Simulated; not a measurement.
System: SnNH2F, charge 0, singlet. SnNH2F (SMILES [NH2][Sn][F]).
B3LYP-D3(BJ)/def2-TZVP minimum from the program:
```
N
H 1 1.0093
H 1 1.0111 2 111.93
Sn 1 2.0207 2 126.22 3 -180.00
F 4 1.9682 1 92.11 2 180.00
```
Charge 0, spin multiplicity 1.

Total energies in def2-TZVPP, 18 correlated electrons, 11 frozen orbitals. Open shells are spin-unrestricted; no spin-orbit coupling. Cores are frozen in correlated methods (noble-gas shells, and filled d and f shells in the p block). Past Kr the def2 sets carry scalar-relativistic core potentials. Spin-orbit terms, left out, reach several kcal/mol for Br and I, and more for heavier atoms.

```tsv
method	program	energy (Eh)	minus CCSDT(Q) (mEh)
HF	unnamed code	-368.53405	592.22
MP2	unnamed code	-369.09351	32.75
CCSD	unnamed code	-369.10402	22.25
CCSD(T)	unnamed code	-369.12454	1.72
CCSDT(Q)	unnamed code	-369.12626	0.00
```

Rough core times of the program's runs on a shared machine: CCSD(T) under 20 s, CCSDT(Q) 50 min.
